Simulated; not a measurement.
Ideal-gas functions of F₂HIn (`[F][InH][F]`) at 400 K and 1 bar, from a frequency run at PBE0-D4/def2-TZVP.

Molar mass 153.82 g/mol, point group C2v (symmetry number 2), electronic degeneracy 1, moments of inertia 41.857, 91.656, 133.512 u Å². Harmonic wavenumbers (cm⁻¹, unscaled): 153, 396, 405, 610, 611, 1938.

Use S(trans) = R[1.5 ln M + 2.5 ln T − 1.1517]; rotational temperatures θ = 24.2544 K / I; S(rot) = R[ln(√π/σ · √(T³/θAθBθC)) + 1.5]; for each mode x = 1.438777 ν̃/T, S = R[x/(eˣ − 1) − ln(1 − e⁻ˣ)] and H = RT x/(eˣ − 1); 1 cm⁻¹ = 0.0119627 kJ/mol; R = 8.31446 J/(mol·K).

**Question.** By hand: the entropy, in J/(mol·K).

**Answer.** Translation 177.8. Rotation: θ = 0.5795, 0.2646, 0.1817 K, giving 101.1. Vibration, mode by mode: 13.38, 6.04, 5.88, 3.27, 3.26, 0.06, in all 31.9. Electronic 0.0. Sum 310.8 J/(mol·K).

**Question.** By hand: H − E and G − E in kJ/mol, counted from the electronic energy.

**Answer.** Zero-point energy ½ × 4113 × 0.0119627 = 24.6; thermal vibration 7.3; translation, rotation and pV give 4 RT = 13.3. H − E = 45.2 kJ/mol, and G − E = 45.2 − 400 × 310.8/1000 = -79.1 kJ/mol.

Vibration gives 10 % of the entropy.

Wall-clock times of runs on this molecule (4 atoms): PBE0-D4/def2-TZVP relaxation, 16 s; PBE0-D4/def2-TZVP vibrational analysis, 33 s. They ran on 2 threads (processor not recorded). The program was a development build.
